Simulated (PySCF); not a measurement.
Structure elucidation problem

The spectra below were simulated for a compound C₅H₇F₃O.

$^{1}$H NMR (500 MHz, computed): δ 6.07 (m, 1H), 5.88 (m, 1H), 5.07 (m, 2H), 4.69 (s, 2H), 0.59 (br s, 1H).

$^{13}$C{$^{1}$H} NMR (computed): δ 151.1 (C), 129.1 (CH2), 126.9 (C), 89.2 (CH2), 67.8 (CH2).

PySCF 2.14.0 with density-fitted response routines calculation with GFN2-xTB geometry and shieldings: GIAO PBE0/pcSseg-1; non-relativistic Hamiltonian, equivalent nuclei averaged, one conformer, no solvent model.

Scale: $^{1}$H (31.72 ppm), $^{13}$C (186.93 ppm) vs TMS (reference shieldings calculated alike).

Choose the structure that fits.
A. C=C(CO)C(F)(F)CF
B. CO[C@H](C)C(F)=C(F)F
C. C=CCCOC(F)(F)F
D. COCCC(F)=C(F)F
E. C=CO[C@@H](C)C(F)(F)F

Answers

A. 

1. The formula gives 1 degree of unsaturation (no ring in the answer).
2. 5 carbon signals for 5 carbons: no two carbons are equivalent.
3. Carbon types of the structure: 2 × C, 3 × CH2, leaving 1 H on heteroatoms.
4. δC 151.1: fully substituted alkene carbon; the olefinic region.
5. δC 129.1: terminal =CH2 carbon; an sp2 carbon of a C=C bond.
6. δC 126.9: allylic fully substituted sp3 carbon bonded to 2 F; 2 electronegative neighbours deshield it.
7. δC 89.2: sp3 CH2 bonded to F; deshielded by the electronegative neighbour.
8. δC 67.8: allylic sp3 CH2 bonded to O; deshielded by the electronegative neighbour.

The others: C=CCCOC(F)(F)F would give 5 signals for carbon-bound and other non-exchanging H, not 4; CO[C@H](C)C(F)=C(F)F would give 3 signals for carbon-bound and other non-exchanging H, not 4; COCCC(F)=C(F)F would give 3 signals for carbon-bound and other non-exchanging H, not 4; C=CO[C@@H](C)C(F)(F)F would give 5 signals for carbon-bound and other non-exchanging H, not 4.

The OH or NH signal is concentration- and solvent-dependent in practice; the value given is the gas-phase one. Splittings by $^{19}$F in the carbon and heteronuclear signals aren't shown, as no couplings were computed. Shifts are as computed. Against solution values, carbons near 30 ppm lie about +3 ppm off and those near 130 ppm about +5 ppm. Of 1211 compounds with measured shifts, 218 miss one by over three times the rms of a fit or turn the order of signals round; such compounds aren't used in these exercises. Multiplicities follow the n + 1 count of equivalent neighbours, as no J values were calculated; m marks all less simple cases, F and P coupling included.

Cost: 5 timed runs behind this (PBE0/pcSseg-1 NMR shielding; inputs of 16 atoms) took 37 to 48 s of wall time each (median 48 s), on one thread of Arm Neoverse N1 (where recorded). Some hosts were shared with other jobs, which can slow a run.
